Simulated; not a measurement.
Results of a calculation; reference values are marked as such.
Species: Bk27+. Configuration: [Xe] 4f14 5d2 (the NIST ground configuration).

Level of theory: scalar-relativistic Kohn-Sham, LDA (Slater exchange, VWN5 correlation), spin-polarised, spherical densities, finite nucleus; open shells are filled with parallel spins first (spin-orbit coupling, left out, can overturn this in heavy ions); Fermi nuclear charge, rms radius 5.82 fm (estimated from 0.836 A^(1/3) + 0.57 fm) (a radial shooting solver on a logarithmic mesh with Libxc functionals).

Energy parts (hartree):
total: -31742.0300
kinetic: 38217.7360
electron-nucleus: -79273.5025
Hartree: 9788.6578
exchange-correlation: -474.9213

Orbitals (lengths in bohr, moments of r in powers of bohr; r(90%) holds 90 % of the orbital's charge):
orbital	occ.	eigenvalue (hartree)	r(90%)
1s up	1	-4876.408	0.0235
1s down	1	-4876.407	0.0235
2s up	1	-952.5747	0.0828
2s down	1	-952.5506	0.0828
2p up	3	-781.5533	0.0819
2p down	3	-781.5318	0.0819
3s up	1	-264.1037	0.201
3s down	1	-264.0901	0.201
3p up	3	-217.1799	0.212
3p down	3	-217.1656	0.212
3d up	5	-179.6757	0.200
3d down	5	-179.6562	0.200
4s up	1	-88.08369	0.418
4s down	1	-88.05988	0.418
4p up	3	-72.67618	0.457
4p down	3	-72.65182	0.456
4d up	5	-58.34436	0.481
4d down	5	-58.31592	0.481
4f up	7	-43.64827	0.482
4f down	7	-43.61924	0.482
5s up	1	-38.27166	0.801
5s down	1	-38.16440	0.800
5p up	3	-32.87617	0.881
5p down	3	-32.75546	0.881
5d up	2	-27.40169	0.966
5d down	0	-27.27586	0.966

The highest occupied level is 5d up at -745.64 eV. For comparison, the ionisation energy in NIST's Atomic Spectra Database is 768 eV (theoretical). In exact Kohn-Sham theory the highest level is minus the ionisation energy, but local and semilocal functionals leave it too shallow, through self-interaction and a potential that decays too fast; potentials with the right tail come closer.

The calculation behind this needed 0.29 s (wall time) on one thread (processor not recorded).
